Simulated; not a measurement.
Results of a calculation; reference values are marked as such.
The radon ion Rn4+, configuration [Hg] 6p2. Level of theory: non-relativistic Kohn-Sham, PBE, spin-polarised, spherical densities, point nucleus; open shells are filled with parallel spins first (spin-orbit coupling, left out, can overturn this in heavy ions); relativity is left out, which matters for an element this heavy (a radial shooting solver on a logarithmic mesh with Libxc functionals).

Unscreened Slater integrals over Kohn-Sham orbitals (cm^-1). They are taken over the spin-up orbitals.

\begin{tabular}{lr}
integral & value \\ \hline
F0(6p,6p) & 91983 \\
F2(6p,6p) & 51113 \\
F0(6p,6s) & 96485 \\
G1(6p,6s) & 66524 \\
F0(6p,5d) & 111640 \\
F2(6p,5d) & 36791 \\
G1(6p,5d) & 11014 \\
G3(6p,5d) & 10606 \\
F0(6p,5p) & 113840 \\
F2(6p,5p) & 31912 \\
G0(6p,5p) & 5630.0 \\
G2(6p,5p) & 7786.9 \\
F0(6s,6s) & 102040 \\
F0(6s,5d) & 121820 \\
G2(6s,5d) & 15965 \\
F0(6s,5p) & 124600 \\
G1(6s,5p) & 9176.9 \\
F0(5d,5d) & 187170 \\
F2(5d,5d) & 99312 \\
F4(5d,5d) & 67243 \\
F0(5d,5p) & 200310 \\
F2(5d,5p) & 105510 \\
G1(5d,5p) & 133060 \\
G3(5d,5p) & 83670 \\
F0(5p,5p) & 217170 \\
F2(5p,5p) & 117670 \\
\end{tabular}

Derived for the open shells (J is the average intra-shell exchange parameter used in DFT+U). 6p: J = F2/5 = 10220 cm^-1.

The calculation behind this took 0.27 s of wall time on one thread (processor not recorded).
